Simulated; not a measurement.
Species: Ca IV. Configuration: [He] 2s2 2p5.5 3s2 3p5.5 (fractional occupations, a model configuration). Method: Dirac Kohn-Sham, PBE, spin-unpolarised, spherical densities, finite nucleus; open shells fill j = l - 1/2 first; Fermi nuclear charge, rms radius 3.4776 fm; computed with a radial shooting solver on a logarithmic mesh with Libxc functionals.

Spin-orbit splittings of the eigenvalues, e(l+1/2) - e(l-1/2), with zeta = 2 splitting/(2l+1) and mean radii in bohr:

\begin{tabular}{lrrrrr}
shell & occ. & splitting (eV) & zeta (eV) & <r> j=l-1/2 & <r> j=l+1/2 \\ \hline
2p & 5.5 & 3.788 & 2.525 & 0.3217 & 0.3242 \\
3p & 5.5 & 0.4515 & 0.3010 & 1.172 & 1.179 \\
\end{tabular}

Time and hardware: the run behind this took 0.04 s of wall time on one thread (processor not recorded).
